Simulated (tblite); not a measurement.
Compound: C2H12GeOSi2.
Z-matrix (Å and degrees, GFN2-xTB geometry), rows numbered from 1:
```
C 
Si  1  1.9063
Ge  2  2.3471  1  108.46
C   2  1.9017  1  110.95  3   121.06
Si  4  1.9052  2  115.74  1   -51.98
O   5  1.6253  4  110.93  2    71.02
H   1  1.0866  2  110.51  3    70.09
H   1  1.0879  2  111.12  3   -48.71
H   1  1.0863  2  112.10  3  -170.14
H   2  1.4764  1  107.70  3  -119.04
H   3  1.5029  2  115.90  1  -114.88
H   3  1.5045  2  115.40  1     4.40
H   3  1.5017  2  116.31  1   124.77
H   4  1.0894  2  107.89  1  -173.75
H   4  1.0901  2  109.23  1    71.26
H   5  1.4576  4  112.12  2  -176.65
H   5  1.4683  4  108.78  2   -50.88
H   6  0.9534  5  121.91  4   -50.56
```

Method: GFN2-xTB as coded in tblite; computed harmonic values from a numerical Hessian at the method's own geometry, unscaled. The method is semi-empirical: single wavenumbers can be off by several per cent or more. Modes of hydrogen on germanium and silicon can be 10 to 20 % off. One conformer, not necessarily the lowest.

Harmonic wavenumbers (cm⁻¹): 26.5, 49.5, 70.7, 95.4, 126.3, 142.6, 167.9, 197.3, 256.6, 278.5, 345.7, 370.9, 380.9, 487.2, 581.0, 599.9, 607.9, 647.0, 695.5, 722.4, 759.6, 773.1, 785.4, 804.6, 807.6, 824.9, 845.5, 894.6, 898.1, 904.2, 1017.3, 1130.5, 1364.4, 1454.4, 1489.1, 1493.1, 1911.8, 2000.7, 2010.8, 2135.6, 2201.3, 2307.6, 2975.0, 2988.1, 3012.3, 3031.0, 3034.3, 3663.2.

A = 2179, B = 717.7, C = 643.3 MHz; mass 181.964 u (most abundant isotopes); point group C1, symmetry number 1.

**Question.** What is the zero-point energy?

**Answer.** Half the sum of the wavenumbers: 27184 cm⁻¹ = 325.19 kJ/mol.

**Question.** What is S at 273.15 K and 1 bar for an ideal gas of classical rigid rotors and harmonic oscillators?

**Answer.** Translation 171.94, rotation 125.05, vibration 156.66: S = 453.6 J/(mol K).

**Question.** And Cp and H(273.15 K) − H(0)?

**Answer.** Cp = 179.68 J/(mol K), of which vibrations give 146.42 (their classical limit is 48 R = 399.1); H(273.15 K) − H(0) = 30.51 kJ/mol without the zero-point energy, 21.43 from vibrations.

**Question.** How do the functions run with temperature in this model?

**Answer.** 
```
T (K)  S (J/(mol K))  Cp (J/(mol K))  H − H(0) (kJ/mol)  G − H(0) (kJ/mol)  ln q(vib)
  100          321.6            96.2               6.55             -25.60       3.09
  200          403.2           145.0              18.61             -62.03       6.83
  300          471.0           191.3              35.49            -105.82      10.33
  500          585.6           257.6              80.93            -211.89      16.83
  800          720.7           316.6             167.85            -408.74      25.43
 1000          794.3           342.3             233.86            -560.42      30.49
```

q(vib) and H(0) count from the zero-point level.

**Question.** Blend soft modes into free rotors: weight 1/[1 + (100 cm⁻¹/ν̃)⁴] for the oscillator and the rest for a rotor with moment μB/(μ + B), μ = h/(8π²ν), B = 10⁻⁴⁴ kg m². What vibrational entropy results?

**Answer.** 139.86 J/(mol K) in place of 156.66, which changes −T·S at 273.15 K by +4.59 kJ/mol.

**Question.** What must be added to the electronic energy to get the Gibbs energy at 273.15 K and 1 bar?

**Answer.** ZPE + [H(273.15 K) − H(0)] − T·S = 325.19 + 30.51 − 123.91 = 231.79 kJ/mol.

Hindered rotation and anharmonicity are outside this model. Other conformers, if any are populated, would add a mixing term that is left out. The structure is chiral; the term R ln 2 for an equal mix with its mirror image is left out.

Time: 0.78 s wall. Hardware: Arm Neoverse V1, one thread, shared host with 32 logical CPUs at a one-minute load of 19. The figure is for the frequency step alone.
